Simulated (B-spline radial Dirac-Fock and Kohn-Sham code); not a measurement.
**How the binding energies of Pa⁸⁴⁺ add up**

System: Pa⁸⁴⁺ in the configuration 1s2 2s2 2p3; nuclear rms radius 5.6995 fm (A = 231).

Model: relaxed Dirac-Fock hole states (ΔSCF) with Breit and QED corrections and a finite nucleus. Program: a radial finite-basis atomic code. Correlation energy is missing from these numbers. Energies are counted from the vacuum level.

All terms are in eV, carry their sign (relaxation lowers the binding energy) and add up to the binding energy; ⟨r⟩ is the mean radius of the orbital in the initial state.

```
subshell  −ε (Koopmans)  relaxation    Gaunt  retardation  self-energy  vacuum polarisation  binding energy  ⟨r⟩ (bohr)
       K       123705.8      -17.46  -419.12        23.12      -329.84                80.96        123043.5       0.014
      L1        30355.9       -1.79   -50.88         3.73       -56.97                13.37         30263.4       0.056
    L2,3        27327.3       -2.05   -61.16        13.01        -6.41                 0.45         27271.1       0.055
```

For the deepest level, K (1s), the Breit terms make up -0.322 % of the binding energy, QED -0.202 % and orbital relaxation -0.014 %.

Going to the tabulated ground configuration of the next ion removes an electron from L2,3 (2p), computed at 27271.1 eV. NIST lists 25970 ± 200 eV as the ionisation energy of this species (theoretical), -1301.09 eV from the computed value. Where a p, d or f shell is open in either ion the computed value averages over both j values and all terms, while the table refers to the lowest levels; that difference holds spin-orbit splitting (largest in heavy or highly charged ions), term energies where several electrons share open shells, and correlation, and it can reach 10 % or more.
